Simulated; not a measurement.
Cost and result for the atomization energy of CH3FOSSi, SMILES `O[Si]1(F)CS1` (8 atoms, 8 bonds).

The species carries charge 0 and has multiplicity 1. The structure was optimised at the PBE0-D4/def2-TZVP level. It is one conformer, not always the lowest. Program: an electronic-structure code. All runs use 2 threads of an Arm Neoverse V2 on a shared host. Times are those of one run each, without the atoms' runs, and a repeat can differ threefold. Electronic energies, without spin–orbit coupling; frozen cores. CCSD(T)/CBS adds CCSD(T) − MP2 in def2-TZVPP to the MP2 limit, and its time is that of the two runs behind it. T1 = 0.012.

CCSD(T)/CBS is a level of theory with its own doubt, some kJ/mol a heavy atom from the limit and from the frozen cores, so smaller differences don't rank the functionals.

```
                           level  functions  wall time
            revPBE-D4/def2-TZVPP        219      2.7 s
              BLYP-D4/def2-TZVPP        219      2.9 s
              PBE0-D4/def2-TZVPP        219      3.9 s
                CCSD(T)/def2-SVP         93      4.5 s
         CAM-B3LYP-D4/def2-TZVPP        219      4.7 s
           r2SCANh-D4/def2-TZVPP        219      7.5 s
             PBE-QIDH/def2-TZVPP        219      7.5 s
              ωB97X-V/def2-TZVPP        219       11 s
               B97M-V/def2-TZVPP        219       13 s
ωB97M-V/def2-TZVPP (with forces)        219       16 s
                  MP2/def2-QZVPP        401       24 s
              CCSD(T)/def2-TZVPP        219    2.3 min
               CCSD(T)/CBS(def2)          –    2.7 min
```

(1) What atomization energy does each give, and how far from CCSD(T)/CBS? (Best estimate.)

## Answers

(1) Computed: 
```
                           level  atomization (kcal/mol)  difference from CCSD(T)/CBS  per bond
            revPBE-D4/def2-TZVPP                   751.4                         -8.6      -1.1
              BLYP-D4/def2-TZVPP                   752.1                         -7.9      -1.0
              PBE0-D4/def2-TZVPP                   755.3                         -4.7      -0.6
                CCSD(T)/def2-SVP                   690.1                        -69.9      -8.7
         CAM-B3LYP-D4/def2-TZVPP                   755.1                         -4.9      -0.6
           r2SCANh-D4/def2-TZVPP                   755.0                         -5.0      -0.6
             PBE-QIDH/def2-TZVPP                   752.0                         -8.0      -1.0
              ωB97X-V/def2-TZVPP                   759.9                         -0.1       0.0
               B97M-V/def2-TZVPP                   763.1                          3.1       0.4
ωB97M-V/def2-TZVPP (with forces)                   760.9                          0.9       0.1
                  MP2/def2-QZVPP                   775.7                         15.7       2.0
              CCSD(T)/def2-TZVPP                   734.4                        -25.6      -3.2
               CCSD(T)/CBS(def2)                   760.0                          0.0       0.0
```

In def2-TZVPP, CCSD(T) changes the Hartree–Fock value by +200.1 kcal/mol (the triples alone add +14.6 kcal/mol) and MP2 changes it by +226.0 kcal/mol; breaking electron pairs costs correlation energy, which Hartree–Fock lacks. From PBE to PBE0 (25 % exact exchange), in def2-TZVPP and without D4, the atomization energy moves by −17.6 kcal/mol: exact exchange takes away binding that semilocal exchange gives to molecules. The D4 term adds +7.7 kcal/mol with B3LYP and +3.9 kcal/mol with PBE0; it sums over pairs of atoms, weighted by their polarisabilities, and B3LYP, whose exchange is more repulsive, gets the larger term.

B3LYP here is the variant with VWN-RPA as its local correlation; programs differ in this.
